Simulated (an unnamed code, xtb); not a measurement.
**C4H9NSSi: which of two isomers lies lower**

Structure a is `C[Si@H](S)CCC#N`, a singlet and structure b is `C[SiH2]S[C@H](C)C#N`, a singlet. Both are isolated molecules in the gas phase, relaxed with B3LYP/def2-SVP; each stands in its lowest conformer found.

Quicker runs give these differences E(b) − E(a): GFN2-xTB −0.100 eV; HF/STO-3G +0.349 eV (at GFN2-xTB geometries); r2SCAN-D4/def2-SVP +0.608 eV (at GFN2-xTB geometries).

Q: Estimate which is lower in electronic energy at CCSD(T)/def2-SVP + ΔMP2/def2-TZVPP, and by roughly how much.

A: The CCSD(T)/def2-SVP + ΔMP2/def2-TZVPP calculation puts structure a lower, by 0.589 eV.

How the difference moves with the method:

```json
{"level": "GFN2-xTB", "geometry": "GFN2-xTB", "E(b) − E(a) (eV)": "−0.100", "departure from the last row (eV)": "−0.690", "job, with rough time for the two": "optimisation"}
{"level": "HF/STO-3G", "geometry": "GFN2-xTB", "E(b) − E(a) (eV)": "+0.349", "departure from the last row (eV)": "−0.241", "job, with rough time for the two": "single point, 0.4 s"}
{"level": "r2SCAN-D4/def2-SVP", "geometry": "GFN2-xTB", "E(b) − E(a) (eV)": "+0.608", "departure from the last row (eV)": "+0.019", "job, with rough time for the two": "single point, 4.7 s"}
{"level": "B3LYP/def2-SVP", "geometry": "B3LYP/def2-SVP", "E(b) − E(a) (eV)": "+0.554", "departure from the last row (eV)": "−0.035", "job, with rough time for the two": "optimisation, 66 s"}
{"level": "HF/def2-SVP", "geometry": "B3LYP/def2-SVP", "E(b) − E(a) (eV)": "+0.636", "departure from the last row (eV)": "+0.046", "job, with rough time for the two": "part of the CCSD(T) run"}
{"level": "MP2/def2-SVP", "geometry": "B3LYP/def2-SVP", "E(b) − E(a) (eV)": "+0.539", "departure from the last row (eV)": "−0.050", "job, with rough time for the two": "part of the CCSD(T) run"}
{"level": "CCSD(T)/def2-SVP", "geometry": "B3LYP/def2-SVP", "E(b) − E(a) (eV)": "+0.532", "departure from the last row (eV)": "−0.057", "job, with rough time for the two": "single point"}
{"level": "CCSD(T)/def2-SVP + ΔMP2/def2-TZVPP", "geometry": "B3LYP/def2-SVP", "E(b) − E(a) (eV)": "+0.589", "departure from the last row (eV)": "", "job, with rough time for the two": "single point, 84 s"}
```

As drawn, b has 1 C–S, 1 Si–H in place of 1 C–Si, 1 S–H.

GFN2-xTB puts the two in the other order. The largest departure from CCSD(T)/def2-SVP + ΔMP2/def2-TZVPP is that of GFN2-xTB, 0.690 eV. The last row adds to CCSD(T) the change of the MP2 difference between the two basis sets, here +0.057 eV.

With thermal terms from frequencies at re-optimised GFN2-xTB minima (ideal gas, soft modes damped towards free rotors, one conformer each, 298.15 K, 1 atm): the zero-point term adds +0.003 eV; ΔH is +0.591 and ΔG +0.595 eV.

The correlated steps freeze 15 core orbitals. Programs: unnamed code, xtb 6.7.1; the last row on 4 threads of Arm Neoverse V2 on a shared host.
